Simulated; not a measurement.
Start from `[CH3][In]([F])[Cl]` and change one atom or group to get `C[O][In]([CH3])[F]`.

PBE0-D4/def2-TZVP geometries, multiplicity 1. Each molecule was computed in one conformer, which needn't be the lowest.

Elements past krypton have def2 core potentials.

```csv
property,`[CH3][In]([F])[Cl]`
size of the dipole moment (PBE/def2-TZVPP) / D,4.00
HOMO energy (B3LYP/def2-TZVPP) / eV,-8.46
HOMO–LUMO gap (ωB97M-V/def2-TZVPP) / eV,11.09
LUMO energy (PBE0/def2-TZVPP) / eV,-1.64
HOMO energy (PBE0/def2-TZVPP) / eV,-8.73
HOMO–LUMO gap (B3LYP/def2-TZVPP) / eV,6.49
```

Task: What does the change do to each property? (Estimate.)

Result: The calculation gave: 
| property | `C[O][In]([CH3])[F]` | shift |
| --- | --- | --- |
| size of the dipole moment (PBE/def2-TZVPP) / D | 2.82 | -1.18 |
| HOMO energy (B3LYP/def2-TZVPP) / eV | -7.31 | 1.15 |
| HOMO–LUMO gap (ωB97M-V/def2-TZVPP) / eV | 10.39 | -0.70 |
| LUMO energy (PBE0/def2-TZVPP) / eV | -1.22 | 0.42 |
| HOMO energy (PBE0/def2-TZVPP) / eV | -7.53 | 1.20 |
| HOMO–LUMO gap (B3LYP/def2-TZVPP) / eV | 5.75 | -0.74 |

With PBE0 the HOMO rises by 1.20 eV and the LUMO rises by 0.42 eV, so the gap narrows by about 0.78 eV. PBE moves the HOMO by 1.32 eV and ωB97M-V by 1.01 eV. Dipoles are sizes alone; their direction can turn.

B3LYP here is the variant with VWN-RPA as its local correlation; programs differ in this.

Positive LUMOs are unbound, so they and the gaps depend on the basis.

Wall times of runs on species here (7 to 11 atoms): PBE0-D4/def2-TZVPP single point (2 runs), 2.3 to 3.1 s each; B97M-V/def2-TZVPP single point (2 runs), 6.5 to 11 s each; PBE0-D4/def2-TZVP relaxation (2 runs), 21 to 54 s each; PBE0-D4/def2-TZVP vibrational analysis (2 runs), 81 s to 2.9 min each. They ran on 4 threads of Arm Neoverse V2 (where recorded). Some hosts were shared, so the times are rough. The program was a development build.
